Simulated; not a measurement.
Cd2+, 46 electrons, occupied as [Kr] 4d10 (the NIST ground configuration).

Calculated with a radial shooting solver on a logarithmic mesh with Libxc functionals: scalar-relativistic Kohn-Sham, SCAN, spin-unpolarised, spherical densities, finite nucleus; meta-GGA in the generalised Kohn-Sham scheme; Fermi nuclear charge, rms radius 4.6087 fm.

Energy parts (eV):
total: -152240.339
kinetic: 158418.684
electron-nucleus: -367219.085
Hartree: 60773.525
exchange-correlation: -4213.462

Orbitals (lengths in bohr, moments of r in powers of bohr):
orbital	occ.	eigenvalue (eV)	<r^2>	<1/r>
1s	2	-26594.60	0.001250	50.63
2s	2	-3979.773	0.02041	11.54
2p	6	-3569.354	0.01611	11.11
3s	2	-763.3643	0.1461	4.076
3p	6	-627.4961	0.1476	3.875
3d	10	-415.8094	0.1333	3.641
4s	2	-127.9398	0.8810	1.560
4p	6	-87.9739	1.058	1.409
4d	10	-30.7256	1.859	1.074

The highest occupied level is 4d at -30.726 eV. For comparison, the ionisation energy in NIST's Atomic Spectra Database is 37.47 eV (measured). In exact Kohn-Sham theory the highest level is minus the ionisation energy, but local and semilocal functionals leave it too shallow, through self-interaction and a potential that decays too fast; potentials with the right tail come closer. The density falls to 0.001 e/bohr^3 at r = 3.22 bohr. Summed over all electrons, <r^2> = 29.35 bohr^2, which gives a Langevin (diamagnetic) susceptibility term of -23.2 x 10^-6 cm^3/mol.

Empty levels of this run are not shown, since the potential may be unsettled where no density lies.

The calculation behind this took 0.12 s of wall time on one thread (processor not recorded).
